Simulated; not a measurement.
Values are calculated unless marked as measured or tabulated.
The californium ion Cf4+, 94 electrons, occupied as [Rn] 5f7 6f1 (not the ground configuration). Level of theory: Dirac Kohn-Sham, HCTH/407, spin-unpolarised, spherical densities, point nucleus; open shells fill j = l - 1/2 first (a radial shooting solver on a logarithmic mesh with Libxc functionals).

X-ray form factor f0, the Fourier transform of the density (f0(0) = 94):

| sin(theta)/lambda (1/angstrom) | f0 (electrons) |
|---|---|
| 0.05 | 92.993 |
| 0.1 | 90.358 |
| 0.15 | 86.771 |
| 0.2 | 82.668 |
| 0.25 | 78.313 |
| 0.3 | 73.947 |
| 0.4 | 65.891 |
| 0.5 | 59.166 |
| 0.6 | 53.634 |
| 0.8 | 44.967 |
| 1 | 38.404 |
| 1.25 | 32.110 |
| 1.5 | 27.097 |
| 2 | 19.711 |

The calculation behind this took 0.28 s of wall time on one thread (processor not recorded).
